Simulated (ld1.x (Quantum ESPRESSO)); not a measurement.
Building the ultrasoft potential for Pa (Z = 91) (Wu–Cohen, scalar-relativistic).

```
Element                 : Pa (Z = 91)
Generator               : ld1.x (Quantum ESPRESSO) 7.5
Type                    : ultrasoft
Functional              : Wu–Cohen
Relativity              : scalar-relativistic
Frozen core             : [Xe] 4f14 5d10 6s2
Valence charge          : 11
Reference configuration : 5f2 6p6 6d2 7s1 7p0
Partial waves           : 7s (bound): rcut 3.00, rcutus 3.35 bohr; 7s channel at 1 Ry: rcut 3.00, rcutus 3.35 bohr; 6p (bound): rcut 2.65, rcutus 2.95 bohr; 7p (bound, empty): rcut 2.65, rcutus 2.95 bohr; 6d (bound): rcut 2.10, rcutus 2.70 bohr; 6d channel at 0.95 Ry: rcut 2.10, rcutus 2.70 bohr; 5f (bound): rcut 1.30, rcutus 1.40 bohr; 5f channel at 0.25 Ry: rcut 1.30, rcutus 1.40 bohr
Local potential         : all-electron potential smoothed inside 2.30 bohr (lloc = -2)
Core correction         : none
Augmentation charge     : PSQ, radius 1.35 bohr
```

All-electron outer shells of the reference configuration (Wu–Cohen, scalar-relativistic, ld1.x):

| shell | level (eV) | outermost node (bohr) | outermost maximum (bohr) |
| --- | --- | --- | --- |
| 5d | -92.25 | 0.43 | 0.82 |
| 6s | -44.85 | 0.80 | 1.39 |
| 6p | -21.62 | 0.91 | 1.65 |
| 7s | -3.86 | 1.80 | 3.58 |
| 6d | -1.92 | 1.10 | 2.53 |
| 5f | -1.56 | 0.45 | 1.11 |
| 7p | -0.98 | 2.28 | 5.09 |

Q: Does the generator finish with these settings?

A: No. ld1.x (Quantum ESPRESSO) 7.5 stopped with "chargeps: negative rho": the pseudo-density turned negative during the self-consistent test, most likely because a state had been found with a wrong node count and its wave set to zero before. Before that it printed "Warning: n=1, l=0 expected 0 nodes, found 1".

The calculation behind this lasted 0.2 s of wall time on one thread (processor not recorded).
